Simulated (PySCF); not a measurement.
Compound: C6H6BrN.
SMILES with atom numbers: `[NH2:1][c:2]1[cH:3][cH:4][cH:5][cH:6][c:7]1[Br:8]` (hydrogens: H9, H10 on N1; H11 on C3; H12 on C4; H13 on C5; H14 on C6)

All values: wB97X-D/pcSseg-2 (PySCF, non-relativistic), on one gas-phase PBE0-D3(BJ)/def2-TZVP geometry that isn't relaxed in the solvent. The solvent is an IEF-PCM continuum (cavity from Bondi-type radii × 1.2). Specific hydrogen bonds and non-electrostatic terms are outside this model. Spin–orbit coupling is left out although an atom past zinc is present.

Gas phase at wB97X-D/pcSseg-2: HOMO -7.90 eV, LUMO 1.28 eV, dipole 1.86 D.

Q: What does the continuum do to the energy, the frontier levels and the dipole at wB97X-D/pcSseg-2 in chloroform?

A: 
| solvent | ε | E(solvent) − E(gas) (kJ/mol) | polarisation term (kJ/mol) | distortion of the solute (kJ/mol) | HOMO (eV) | LUMO (eV) | dipole (D) |
| --- | --- | --- | --- | --- | --- | --- | --- |
| chloroform | 4.711 | -16.37 | -18.06 | 1.69 | -7.87 | 1.29 | 2.32 |

The polarisation term is half the interaction of the solute with the surface charges that it induces; the rest is the cost of distorting the solute's density. The sum is the electrostatic part of solvation alone.

Q: Which radius a makes the point-dipole formula ΔE = −[(ε − 1)/(2ε + 1)]·μ²/a³ give the value in chloroform, with the gas-phase dipole?

A: μ = 0.731 au and |ΔE| = 0.00624 Eh give a = 1.65 Å; the farthest nucleus lies 3.00 Å from the centroid of the nuclei, so such a sphere wouldn't even hold the nuclei. The formula assumes a rigid point dipole at the centre of a sphere.

Conformer computed: `[NH2:1][c:2]1[cH:3][cH:4][cH:5][cH:6][c:7]1[Br:8]`: H–N1–C2–C3 162°, H–N1–C2–C3 23°.

wB97X-D is run here without its empirical dispersion term; that term would change no orbital, density or response property at a fixed geometry.

Timing: of two timed runs behind this (wB97X-D/pcSseg-2 NMR shielding; inputs of 14 atoms), the shorter needed 5.5 min of wall time and the longer 6 min, on 2 threads of Intel Xeon at 2.5 GHz. The hosts were shared, so the times are rough.
